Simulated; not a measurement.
Reactions of CH$_{6}$S$_{2}$Si, SMILES `SC[SiH2]S`.

Computed with an electronic-structure code on PBE0-D4/def2-TZVP structures; ΔE is electronic, products minus reactants. CBS: MP2 limit from def2 TZ/QZ plus the TZ coupled-cluster correction, frozen cores. This one scheme is used for every species. DFT in def2-TZVPP. B3LYP here is the variant with VWN-RPA as its local correlation; programs differ in this. For Ga outer-core shells are correlated without core-valence functions, which leaves a few kJ/mol of doubt a bond. Scalar relativity is left out up to krypton. One conformer a species, not always the lowest. Close contacts that the SMILES don't draw, and that count in the energies: S···Ga 2.77 Å in `[F][GaH][CH2]S`.

```json
{"reaction": "`SC[SiH2]S` + silanol → `[SiH3]OC[SiH2]S` + H₂S", "B3LYP-D4 (kJ/mol)": "46", "PBE-D4 (kJ/mol)": "54", "CCSD(T)/CBS(def2) (kJ/mol)": "56"}
{"reaction": "`SC[SiH2]S` + `BN` → `BNCS` + `[SiH3]S`", "B3LYP-D4 (kJ/mol)": "66", "PBE-D4 (kJ/mol)": "67", "CCSD(T)/CBS(def2) (kJ/mol)": "70"}
{"reaction": "`SC[SiH2]S` + silanol → `[SiH3]O[SiH2]S` + CH₃SH", "B3LYP-D4 (kJ/mol)": "-119", "PBE-D4 (kJ/mol)": "-102", "CCSD(T)/CBS(def2) (kJ/mol)": "-115"}
{"reaction": "`SC[SiH2]S` + `[F][GaH2]` → `[F][GaH][CH2]S` + `[SiH3]S`", "B3LYP-D4 (kJ/mol)": "10", "PBE-D4 (kJ/mol)": "8", "CCSD(T)/CBS(def2) (kJ/mol)": "5"}
{"reaction": "`SC[SiH2]S` + `BNC` → `BN(C)[SiH2]S` + CH₃SH", "B3LYP-D4 (kJ/mol)": "-34", "PBE-D4 (kJ/mol)": "-25", "CCSD(T)/CBS(def2) (kJ/mol)": "-35"}
{"reaction": "`SC[SiH2]S` + fluoromethane → `FC[SiH2]CS` + H₂S", "B3LYP-D4 (kJ/mol)": "79", "PBE-D4 (kJ/mol)": "80", "CCSD(T)/CBS(def2) (kJ/mol)": "81"}
{"reaction": "`SC[SiH2]S` + HCl → `S[SiH2]Cl` + CH₃SH", "B3LYP-D4 (kJ/mol)": "-96", "PBE-D4 (kJ/mol)": "-92", "CCSD(T)/CBS(def2) (kJ/mol)": "-94"}
{"reaction": "`SC[SiH2]S` + `OCO` → `OCO[SiH2]S` + CH₃SH", "B3LYP-D4 (kJ/mol)": "-98", "PBE-D4 (kJ/mol)": "-84", "CCSD(T)/CBS(def2) (kJ/mol)": "-94"}
{"reaction": "`SC[SiH2]S` + `[SiH3]S` → `[SiH3]S[SiH2]S` + CH₃SH", "B3LYP-D4 (kJ/mol)": "-66", "PBE-D4 (kJ/mol)": "-66", "CCSD(T)/CBS(def2) (kJ/mol)": "-65"}
{"reaction": "`SC[SiH2]S` + H₂O → `OC[SiH2]S` + H₂S", "B3LYP-D4 (kJ/mol)": "52", "PBE-D4 (kJ/mol)": "57", "CCSD(T)/CBS(def2) (kJ/mol)": "62"}
```

Largest T1 diagnostic: 0.014, for `[F][GaH2]`.

Wall-clock times of runs on species here (2 to 13 atoms): PBE-D4/def2-TZVPP single point (22 runs), 0.2 to 4.2 s each; PBE0-D4/def2-TZVPP single point (22 runs), 0.2 to 6 s each; B3LYP-D4/def2-TZVPP single point (22 runs), 0.25 to 10 s each; CCSD(T)/def2-TZVPP single point (22 runs), 0.25 s to 7.1 min each; PBE0-D4/def2-TZVP relaxation (22 runs), 0.6 s to 2.3 min each; PBE0-D4/def2-TZVP vibrational analysis (17 runs), 0.8 s to 4.9 min each. They ran on 2 to 4 threads of various AMD EPYC, Arm Neoverse and Intel Xeon processors (where recorded). Some hosts were shared with other jobs. The program was a development build.
